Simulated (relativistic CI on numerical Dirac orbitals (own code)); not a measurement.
# Slater and spin-orbit integrals, Po⁷²⁺

Method of calculation: Dirac-Coulomb-Breit CI, separate exchange-only KLI orbitals for each configuration, model QED, unscaled Slater integrals (own radial code, finite nucleus).

Slater integrals F^k, G^k are unscaled and averaged over j, outside the closed core [Ne]; ζ comes from projecting the Hamiltonian with its Breit term on Σ l·s of the shell.

- 3s3p: G^1(3s,3p) = 807520, ζ(3p) = 3.6555e+06 cm⁻¹; <r>(3s) = 0.1547, <r^2>(3s) = 0.02746, <r>(3p) = 0.153, <r^2>(3p) = 0.02723 (bohr units).
- 3p²: F^2(3p,3p) = 631190, ζ(3p) = 3.6555e+06 cm⁻¹; <r>(3p) = 0.1531, <r^2>(3p) = 0.02726 (bohr units).
- 3s3d: G^2(3s,3d) = 514500, ζ(3d) = 482780 cm⁻¹; <r>(3s) = 0.1548, <r^2>(3s) = 0.02747, <r>(3d) = 0.1362, <r^2>(3d) = 0.02136 (bohr units).

Averages of the first 10 configurations, taken without configuration mixing, which lowers the lowest level and can move excited configurations by several eV; other configurations of the list can lie among them:

| Configuration | Parity | States | Average energy above the lowest level (eV) |
| --- | --- | --- | --- |
| 3s² | even | 1 | 4.3 |
| 3s3p | odd | 12 | 642.4 |
| 3p² | even | 15 | 1308.4 |
| 3s3d | even | 20 | 1198.6 |
| 3d² | even | 45 | 2407.7 |
| 3p3d | odd | 60 | 1852.6 |
| 3p4s | odd | 12 | 5045.7 |
| 3d4s | even | 20 | 5587.3 |
| 3s4s | even | 4 | 4388.5 |
| 3s4p | odd | 12 | 4659.4 |

The calculation behind this needed 1.1 s (wall time) on one thread (processor not recorded).
